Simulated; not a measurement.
Input (wB97M-V/def2-TZVPD):

Input:
```yaml
crystal:
  periodic: [false, false, false]
  atoms:
    - {symbol: Ge, position_ang: [-0.20405389, -0.11611562, 0.26024888]}
    - {symbol: O, position_ang: [1.08907186, -0.99577764, -0.48780733]}
    - {symbol: H, position_ang: [1.30796596, -1.89757175, -0.19444646]}
    - {symbol: O, position_ang: [-0.31320287, 1.43728116, -0.50173047]}
    - {symbol: H, position_ang: [-0.98519356, 2.08124341, -0.21721516]}
basis:
  gaussian:
    orbitals: def2-TZVPD
hamiltonian:
  xc: {name: wB97M-V}
total_charge: 1
magnetization: {spin_polarized: true, initial_magnetization: 1}
output: {forces: true}
```

End of the output:

```
mean field evaluation 1: about -60614.4820 eV, gradient 7.7e1 eV
mean field evaluation 2: about -60580.1909 eV, gradient 1.2e2 eV
mean field evaluation 4: about -60634.2318 eV, gradient 4.0e0 eV
mean field evaluation 8: about -60634.4107 eV, gradient 2.0e-1 eV
mean field evaluation 16: about -60634.4108 eV, gradient 1.5e-4 eV
mean field -60634.41083334 eV, -2228.2734986455 hartree, gradient 1.9e-5 eV, S^2 0.757803; 0 other end points of the search recorded, 0 dependent functions left out
the calculation of the forces begins
reference -60634.41088675 eV, -2228.2735006083 hartree; 25, 24 occupied and 127, 128 virtual orbitals, 884 factors
Total energy: -60634.41088675 eV, -2228.2735006083 hartree
Atom 0 at    -0.204054    -0.116116     0.260249 Å, force     0.315973     0.179802    -0.402989 eV/Å
Atom 1 at     1.089072    -0.995778    -0.487807 Å, force    -0.308191     0.168752     0.201099 eV/Å
Atom 2 at     1.307966    -1.897572    -0.194446 Å, force    -0.043904     0.078141    -0.001531 eV/Å
Atom 3 at    -0.313203     1.437281    -0.501730 Å, force    -0.009486    -0.349524     0.204064 eV/Å
Atom 4 at    -0.985194     2.081243    -0.217215 Å, force     0.045609    -0.077171    -0.000642 eV/Å
Dipole moment:    -0.350533    -0.199469     0.447068 e Å
```
